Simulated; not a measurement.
The numbers below are computed, except where a source is named.
Species: Mt I. Configuration: [Rn] 5f14 6d7 7s2 (a chosen configuration; the ground configuration is not known). Code: a radial shooting solver on a logarithmic mesh with Libxc functionals. Model: Dirac Kohn-Sham, HCTH/407, spin-unpolarised, spherical densities, point nucleus; open shells fill j = l - 1/2 first.

Normalised radial functions P(r) = r R(r) (large component), r in bohr:

```
   r/bohr * 6p1/2, o 7s1/2, + 6d3/2 (the largest magnitude, 1.17, reaches the edge; | marks zero, & curves that meet)
 0.002579                             +o*
 0.003524                             +o*
 0.004814                             +o *
 0.006577                             +o  *
 0.009057                             &    *
  0.01237                             &    *
   0.0169                            o|+    *
  0.02309                           o |+   *
  0.03155                           o | &
   0.0431                           *o|  +
  0.05888                       *     | o +
  0.08044                      *      |  o+
   0.1099                            *|&
   0.1513                         +o  |       *
   0.2068                       +  o  |        *
   0.2825                          *+ |o
   0.3859              *              |    o+
   0.5272                       *     |o       +
   0.7202                      o      |+               *
   0.9839                 +     o     |                          *
    1.344          +                  |    o              *
    1.836            +                |       *     o
    2.529                 +           | *             o
    3.455                       +     *          o
     4.72                           + *    o
    6.448                            +* o
    8.809                             &
```

6p1/2: eigenvalue -77.620 eV, 4 radial nodes at r = 0.0378, 0.115, 0.264, 0.572 bohr, <r> = 1.08 bohr, 90 % of the charge inside 1.54 bohr. 7s1/2: eigenvalue -8.143 eV, 6 radial nodes at r = 0.0107, 0.0469, 0.122, 0.264, 0.539, 1.18 bohr, <r> = 2.69 bohr, 90 % of the charge inside 3.99 bohr. 6d3/2: eigenvalue -7.236 eV, 3 radial nodes at r = 0.120, 0.308, 0.734 bohr, <r> = 1.88 bohr, 90 % of the charge inside 2.90 bohr.

Timing: the run behind this took 0.26 s (wall time) on one thread (processor not recorded).
